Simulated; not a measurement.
Computed with an electronic-structure code on PBE0-D4/def2-TZVP structures; ΔE is electronic, products minus reactants. CBS: MP2 limit from def2 TZ/QZ plus the TZ coupled-cluster correction, frozen cores. This one scheme is used for every species. Functionals use def2-TZVPP. B3LYP here is the variant with VWN-RPA as its local correlation; programs differ in this. HSE06 is defined as in plane-wave codes. Each species was taken in one conformer, which may not be the lowest.

`O[SiH2]C(O)(F)F` + NH₃ → `NC(O)(F)F` + silanol  (substitution at a C–Si bond)

```tsv
level	ΔE (kcal/mol)	difference from CCSD(T)/CBS
r2SCANh-D4	-0.5	-1.6
HSE06-D4	-0.2	-1.3
BHLYP-D4	-0.7	-1.8
CAM-B3LYP-D4	0.1	-1.0
B2PLYP	0.2	-0.9
PBE-QIDH	-1.7	-2.8
r2SCAN	-0.1	-1.2
B3LYP	0.5	-0.6
HF/def2-TZVPP	-4.8	-5.9
CCSD/def2-TZVPP	-1.1	-2.2
CCSD(T)/CBS	1.1	0
```

Largest T1 diagnostic among the species: 0.012.

The D4 term adds +1.1 kcal/mol with B3LYP and +0.6 kcal/mol with PBE0; it sums over pairs of atoms, weighted by their polarisabilities, and B3LYP, whose exchange is more repulsive, gets the larger term. From PBE to PBE0 (25 % exact exchange), in def2-TZVPP and without D4, ΔE moves by −2.1 kcal/mol. At CCSD(T), def2-SVP lies −8.1 kcal/mol from the extrapolated value and def2-TZVPP −1.7 kcal/mol.

CCSD(T)/CBS has its own doubt, a few kJ/mol and more with outer-core shells, so smaller differences from it don't rank the levels.

Wall times of runs on species here (4 to 10 atoms): BHLYP-D4/def2-TZVPP single point (4 runs), 0.97 to 2.9 s each; CCSD(T)/def2-TZVPP single point (4 runs), 1.6 s to 4 min each. They ran on 2 to 4 threads of various AMD EPYC and Arm Neoverse processors (where recorded). Some hosts were shared with other jobs. The program was a development build.
